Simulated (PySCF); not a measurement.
Two species compared at the same levels of theory.

First species: C6H9F3O2.
Z-matrix (Å and degrees, PBE0-D3(BJ)/def2-SVP geometry), rows numbered from 1:
```
C 
O   1  1.4185
C   2  1.3327  1  115.77
O   3  1.2033  2  123.84  1     1.09
C   3  1.5162  2  112.09  1   179.01
C   5  1.5276  3  108.46  2  -108.13
C   5  1.5261  3  110.08  2   130.53
C   7  1.5051  5  113.86  3   -72.88
F   8  1.3354  7  111.15  5   179.84
F   8  1.3396  7  111.40  5   -60.40
F   8  1.3399  7  112.21  5    59.55
H   1  1.0998  2  110.83  3   -60.79
H   1  1.0958  2  106.31  3   179.28
H   1  1.0997  2  110.59  3    59.46
H   5  1.1000  3  108.28  2    10.62
H   6  1.1002  5  110.38  3   -60.65
H   6  1.0998  5  110.99  3    59.23
H   6  1.1001  5  110.62  3   179.13
H   7  1.1000  5  110.24  3   167.48
H   7  1.1003  5  109.82  3    48.50
```

Second species: C6H14P (charge +1).
SMILES: `CC([PH2+]C=C)(C)C`

Levels: B3LYP/def2-SVPD for HOMO energy, LUMO energy, HOMO–LUMO gap, static isotropic polarisability and electronic spatial extent ⟨r²⟩ about the centre of nuclear charge; TDDFT B3LYP/def2-SVPD for lowest singlet excitation; TDA B3LYP/def2-SVPD for lowest triplet excitation (Tamm–Dancoff); PBE0-D3(BJ)/def2-SVP for rotational constant A and rotational constant C. Geometries: PBE0-D3(BJ)/def2-SVP. All species are isolated and taken at one optimised geometry, non-relativistic unless stated. Electronic properties by PySCF.

The conformers computed, where there is a choice (atom-mapped SMILES and torsion angles):
- `[CH3:1][O:2][C:3](=[O:4])[C@H:5]([CH3:6])[CH2:7][C:8]([F:9])([F:10])[F:11]`: C1–O2–C3–O4 1°, O2–C3–C5–C6 -108°, C3–C5–C7–C8 -73°, C5–C7–C8–F9 180°
- `[CH2:1]=[CH:2][PH2+:3][C:4]([CH3:5])([CH3:6])[CH3:7]`: C1–C2–P3–C4 117°, C2–P3–C4–C5 -61°

Problem. Which has the higher ⟨r²⟩?

Solution. The first: 1871 bohr² against 1105 bohr², a difference of 766 bohr².

Problem. Which has the higher rotational constant A?

Solution. The second: 3.477 GHz against 1.623 GHz, a difference of 1.854 GHz.

Problem. Which of the two has the higher HOMO–LUMO gap, and by how much?

Solution. The first: 7.73 eV against 6.90 eV, a difference of 0.83 eV.

Problem. Which has the higher HOMO energy?

Solution. The first: -8.03 eV against -12.75 eV, a difference of 4.72 eV.

Problem. Which has the higher rotational constant C?

Solution. The second: 1.275 GHz against 0.629 GHz, a difference of 0.646 GHz.

Problem. Which of the two has the higher static isotropic polarisability, and by how much?

Solution. The second: 92.9 au against 82.3 au, a difference of 10.6 au.

Problem. Which of the two has the higher T1 energy, and by how much?

Solution. The first: 5.39 eV against 4.26 eV, a difference of 1.13 eV.

Problem. Which has the higher S1 energy?

Solution. The second: 6.63 eV against 5.89 eV, a difference of 0.74 eV.

On the first: In wavenumbers S1 is 47500 cm⁻¹ (1 eV = 8065.54 cm⁻¹). No computed singlet falls in the visible range (750 to 380 nm, 1.65 to 3.26 eV); S1 lies 2.63 eV above its blue end.

On the second: The polarisability is 13.76 Å³ as a volume (1 au = 0.148185 Å³), or 1.45 au for each of the 64 electrons. The principal polarisabilities are 81.3, 83.1 and 114.3 au; their mean is the isotropic value.

Wall times with 20 to 21 atoms in the input: PBE0-D3(BJ)/def2-SVP geometry optimisation (2 runs), 89 s to 1.8 min each; TDDFT B3LYP/def2-SVPD (2 runs), 59 s to 7.4 min each. They ran on 1 to 2 threads of AMD EPYC 7R13 or Arm Neoverse V2. Each time covers all that its run computed. The hosts were shared, so the times are rough.
